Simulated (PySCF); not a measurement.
Finite-field polarisability of O⁺ (oxygen, charge +1)

[He] 2s2 2p3, high-spin 4S determinant. All numbers are calculated (PySCF 2.14, scalar relativity by spin-free X2C-1e, in aug-cc-pCVTZ-DK (7s6p4d2f, 59 functions)). Frozen: 1s2. Energy changes in a uniform field (μhartree):

| axis | F (au) | HF | MP2 | CCSD | CCSD(T) |
| --- | --- | --- | --- | --- | --- |
| x | 0.0087 | -99.771 | -96.612 | -96.799 | -96.914 |
| x | 0.0174 | -399.114 | -386.498 | -387.245 | -387.707 |

Q: Derive α along x at CCSD(T) from the two fields.

A: With ΔE = −αF²/2 − γF⁴/24, α = −(16 ΔE(F) − ΔE(2F))/(6F²) = 2.561 bohr³.

Q: And the mean polarisability at each level?

A: HF 2.636, MP2 2.553, CCSD 2.558, CCSD(T) 2.561 bohr³.
